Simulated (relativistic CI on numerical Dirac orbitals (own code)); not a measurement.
## Hyperfine structure of Ac XXXV, mass number 227

Method of calculation: Dirac-Coulomb-Breit CI, KLI orbitals optimised for each configuration, model QED (radiative potential, 1s self-energy scaled to tabulated hydrogen-like ionisation energies), unscaled Slater integrals (own radial code, finite nucleus).

Configurations in the expansion (outside the closed core [Ar] 3d10): 4s2 4p6 4d10 4f9, 4s2 4p6 4d9 4f10, 4s2 4p6 4d10 4f7 5s2, 4s2 4p5 4d10 4f10, 4s 4p6 4d10 4f10, 4p6 4d10 4f11, 4p6 4d10 4f10 5s. Levels of other configurations are missing.

Nuclear spin I = 3/2, μ = 1.1 μN, Q = 1.74 b (tables of Stone and Pyykkö). The electronic factors are computed for point nuclear moments, without core polarisation or the Bohr-Weisskopf and QED corrections.

```
                    Level  E (eV)  A (MHz)  B (MHz)
4s2 4p6 4d10 4f9 6H°_15/2  0.0000     3389    15700
4s2 4p6 4d10 4f9 6H°_13/2  7.6429     3377    13500
```

Levels with J = 0, under 50 % of one LS term, or S terms without an open s electron are left out. Small factors come from cancelling terms and can be off by tens of per cent or more.

At this charge energies of transitions that change n are usually good to better than 1 %, and those within a shell (Δn = 0) to a few per cent. Terms inside the open d or f shell come out 10 to 20 % too wide with unscaled integrals.

(1) Give the hyperfine levels of 4s2 4p6 4d10 4f9 6H°_15/2 relative to its centre of gravity.

Results:

(1) With K = F(F + 1) − I(I + 1) − J(J + 1), E = AK/2 + B[¾K(K + 1) − I(I + 1)J(J + 1)]/[2I(2I − 1)J(2J − 1)]: F = 6: -37500, F = 7: -23180, F = 8: 2139, F = 9: 42050 MHz.

LS names give the leading component of a level, which can be under half, so a name can repeat, a term be missing and a line seem to break the LS rules.

The calculation behind this took 0.99 s (wall time) on one thread (processor not recorded).
